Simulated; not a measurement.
The aim was a calculation of C2H5Be (SMILES [Be][CH2]C), doublet, at a GFN2-xTB geometry (such geometries of metal compounds can be far from the true shape) (the spin is typed, not shown lowest) with HF/def2-SV(P).

The program was given this input:
Input:
```yaml
crystal:
  periodic: [true, true, true]
  atoms:
    - {symbol: Be, position_ang: [0.85933721, 1.27233885, 0.93275173]}
    - {symbol: C, position_ang: [0.56076306, -0.25055913, 0.14233222]}
    - {symbol: C, position_ang: [-0.84351395, -0.22250351, -0.47271933]}
    - {symbol: H, position_ang: [0.61020702, -1.11881560, 0.80905596]}
    - {symbol: H, position_ang: [1.26725386, -0.48404437, -0.66214894]}
    - {symbol: H, position_ang: [-0.93756064, 0.57963184, -1.20497189]}
    - {symbol: H, position_ang: [-1.60561787, -0.06577650, 0.29088656]}
    - {symbol: H, position_ang: [-1.07512588, -1.16197497, -0.98150594]}
basis:
  gaussian:
    orbitals: def2-SV_P_.json
hamiltonian:
  xc: hf
magnetization: {spin_polarized: true, initial_magnetization: 1}
```
The basis file holds def2-SV(P) in the JSON format of the Basis Set Exchange.

The log (banner, timings and long lists left out):

```
Error: YAML parse error: error: line 2 column 3: crystal: missing field `lattice` (a structure is typed as `lattice` and `atoms`, a molecule's as `atoms` in Å alone, or read from a run's directory, `checkpoint`)
 --> <input>:2:3
  |
1 | crystal:
2 |   periodic: [true, true, true]
  |   ^ crystal: missing field `lattice` (a structure is typed as `lattice` and `atoms`, a molecule's as `atoms` in Å alone, or read from a run's directory, `checkpoint`)
3 |   atoms:
4 |     - {symbol: Be, position_ang: [0.85933721, 1.27233885, 0.9327517…
  |
```

### Question
What went wrong, and how is it mended?

### Answer
periodic was left true beside a Gaussian basis. The program stops before any SCF cycle: `Error: YAML parse error: error: line 2 column 3: crystal: missing field 'lattice' (a structure is typed as 'lattice' and 'atoms', a molecule's as 'atoms' in Å alone, or read from a run's directory, 'checkpoint')`. Mend: periodic: [false, false, false].
```diff
 crystal:
-  periodic: [true, true, true]
+  periodic: [false, false, false]
   atoms:
```
The mended run converges to -93.13992 Eh.
